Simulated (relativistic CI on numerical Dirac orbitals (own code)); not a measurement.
**Electric-dipole transitions in Rn⁶⁹⁺**

Method of calculation: Dirac-Coulomb-Breit CI, separate exchange-only KLI orbitals for each configuration, QED by a radiative potential, unscaled Slater integrals (own radial code, finite nucleus).

Configurations in the expansion (outside the closed core [Ne]): 3s2 3p5, 3s2 3p4 3d, 3s 3p6, 3s 3p5 3d, 3s 3p4 3d2, 3p6 3d, 3s2 3p3 3d 4p, 3s2 3p4 4s, 3s 3p4 3d 4s, 3p6 4s, 3s2 3p4 4p, 3p6 4p, 3s2 3p4 4d, 3s2 3p4 4f, 3s 3p5 4s, 3p5 3d 4p, 3s 3p5 4p, 3s 3p5 4d, 3s 3p5 4f, 3s2 3p4 5s, 3s2 3p4 5p, 3s2 3p3 4s 4p, 3s2 3p4 5d, 3s2 3p4 5f, 3s2 3p4 5g, 3s 3p4 4s2, 3s 3p5 5s, 3s 3p5 5p, 3s2 3p3 3d2, 3s2 3p2 3d3, 3s 3p3 3d3, 3s2 3p2 3d2 4s, 3s2 3p2 3d2 4p, 3s2 3p2 3d2 4d, 3p5 3d2, 3p4 3d3, 3p4 3d2 4s, 3p4 3d2 4p, 3p4 3d2 4d, 3s2 3p3 3d 4s, 3s 3p3 3d2 4s, 3s2 3p2 3d 4s2, 3s2 3p2 3d 4s 4p, 3s2 3p2 3d 4s 4d, 3p5 3d 4s, 3p4 3d 4s2, 3p4 3d 4s 4p, 3p4 3d 4s 4d, 3s2 3p3 4s2, 3s 3p3 3d 4s2, 3s2 3p2 4s2 4p, 3s2 3p2 4s2 4d, 3s2 3p3 4p2, 3s2 3p2 3d 4p2, 3s 3p3 3d 4p2, 3s2 3p2 4s 4p2, 3s2 3p2 4p3, 3s2 3p2 4p2 4d. Double excitations out of closed p, d and f shells are left out; levels of such configurations are missing from the list, as are those of other unlisted configurations, and high levels can miss mixing partners. These lack a partner that the ground configuration has and come out too high: 3s2 3p4 4f, 3s 3p5 4p, 3s 3p5 4d, 3s 3p5 4f, 3s2 3p4 5s.

```tsv
λ vac (nm)	Lower	Upper	A (s⁻¹)	E lower (10³ cm⁻¹)	E upper (10³ cm⁻¹)
1.1258	3s2 3p3 3d2 2G°_7/2 [16]	3s2 3p2 3d3 2F_5/2 [195]	1.94e+13	4852.7	13735.4
1.1381	3s2 3p4 3d 2F_7/2 [5]	3s2 3p3 3d2 2D°_5/2 [93]	2.03e+13	2403.6	11190.6
1.1413	3s2 3p4 3d 4F_9/2 [8]	3s2 3p3 3d2 4D°_7/2 [141]	1.93e+13	3627.7	12389.5
1.1426	3s2 3p4 3d 4D_5/2 [3]	3s2 3p3 3d2 4D°_3/2 [92]	1.67e+13	2381.3	11133.0
1.1444	3s2 3p4 3d 2D_3/2 [6]	3s2 3p3 3d2 2D°_3/2 [96]	2.06e+13	2602.7	11341.3
1.1490	3s2 3p3 3d2 2H°_11/2 [25]	3s2 3p2 3d3 2H_11/2 [267]	2.05e+13	6217.5	14920.6
1.1506	3s2 3p4 3d 4D_5/2 [3]	3s2 3p3 3d2 2D°_5/2 [89]	9.06e+12	2381.3	11072.5
1.1516	3s2 3p4 3d 2F_7/2 [5]	3s2 3p3 3d2 2F°_7/2 [90]	1.67e+13	2403.6	11086.9
1.1524	3s2 3p5 2P°_3/2 [1]	3s2 3p4 3d 2P_1/2 [51]	2.33e+13	0.0	8677.5
1.1533	3s2 3p4 3d 2D_5/2 [12]	3s2 3p3 3d2 2F°_7/2 [153]	1.18e+13	4023.9	12694.9
1.1611	3s2 3p4 3d 2D_5/2 [10]	3s2 3p3 3d2 2F°_5/2 [146]	1.36e+13	3918.1	12530.3
1.1616	3s2 3p4 3d 2D_5/2 [10]	3s2 3p3 3d2 2F°_7/2 [145]	1.04e+13	3918.1	12526.7
1.1650	3s2 3p5 2P°_3/2 [1]	3s2 3p4 3d 2P_3/2 [50]	1.02e+13	0.0	8583.6
1.1675	3s2 3p4 3d 4F_9/2 [8]	3s2 3p3 3d2 4G°_11/2 [126]	8.79e+12	3627.7	12193.0
1.1681	3s2 3p4 3d 4F_9/2 [8]	3s2 3p3 3d2 2G°_9/2 [125]	7.81e+12	3627.7	12188.7
1.1689	3s2 3p4 3d 2F_7/2 [7]	3s2 3p3 3d2 4F°_9/2 [123]	7.85e+12	3610.7	12166.1
1.1697	3s2 3p5 2P°_3/2 [1]	3s2 3p4 3d 2D_5/2 [49]	9.91e+12	0.0	8549.0
1.1705	3s2 3p3 3d2 2G°_7/2 [16]	3s2 3p2 3d3 2G_7/2 [177]	1.43e+13	4852.7	13396.2
2.4709	3s2 3p4 3d 2F_7/2 [5]	3s2 3p3 3d2 2G°_9/2 [30]	1.32e+12	2403.6	6450.8
2.4852	3s2 3p5 2P°_3/2 [1]	3s2 3p4 3d 2D_5/2 [12]	1.47e+12	0.0	4023.9
```

Terms are leading LS components. Brackets give the number of a level in order of energy, since labels repeat. The list gives strong lines, with weight on those to low levels, without lines whose two gauges differ by over a factor of 2.5, among the lowest 400 of 10102 levels, so that lines to higher ones, which can be the strongest, are missing. Levels whose partners in the same complex of configurations lie outside the list can be far off, and so can their lines. Rates are taken at the computed energies, electric ones in the length gauge.

At this charge energies of transitions that change n are usually good to better than 1 %, and those within a shell (Δn = 0) to a few per cent.

LS names give the leading component of a level, which can be under half, so a name can repeat, a term be missing and a line seem to break the LS rules.

Run time: the run behind this took 11 s on one thread of Intel Xeon 6975P-C (Granite Rapids). The host was shared with other jobs, which can slow a run.
